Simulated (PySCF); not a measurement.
## Level of theory and proton affinities: `B1C=CC=C1` (C4H5B)

Non-hydrogen atoms are numbered in `[BH:1]1[CH:2]=[CH:3][CH:4]=[CH:5]1`.

All levels share the PBE0-D3(BJ)/def2-SVP structures and the PBE0-D3(BJ)/def2-SVP thermal terms; only the single-point energies (PySCF) change. Values are proton affinities (298 K, kJ/mol).

```
                  level   C2   time
          LDA/def2-TZVP  813   40 s
 PBE0-D3(BJ)/def2-SV(P)  832  5.7 s
PBE0-D3(BJ)/ma-def2-SVP  837  9.5 s
      LC-ωPBE/def2-TZVP  838   47 s
  BLYP-D3(BJ)/def2-TZVP  843   46 s
  PBE0-D3(BJ)/6-311+G**  844   14 s
   PBE-D3(BJ)/def2-TZVP  844   45 s
  PBE0-D3(BJ)/def2-TZVP  845      –
PBE0-D3(BJ)/aug-cc-pVDZ  845   18 s
     PBE0-D3(BJ)/6-31G*  857  6.2 s
         OPBE/def2-TZVP  869   46 s
```

Times are wall times for all single points of a level on 1 thread of Arm Neoverse V1, a shared host; the dash marks the run that also made the structures. BLYP, LC-ωPBE, LDA, OPBE, PBE ran on a slower path of this set-up, which computes the density-fitting integrals anew in every SCF cycle while the other levels store them. So the times needn't show the usual order of cost, and those levels read slower than they are.

The spread: 55 kJ/mol, from 813 to 869.

Known limits: protonation of a hydridic H, with loss of H₂, was not considered.

Differences come from unrounded values, so a last digit can differ from that of the printed terms.
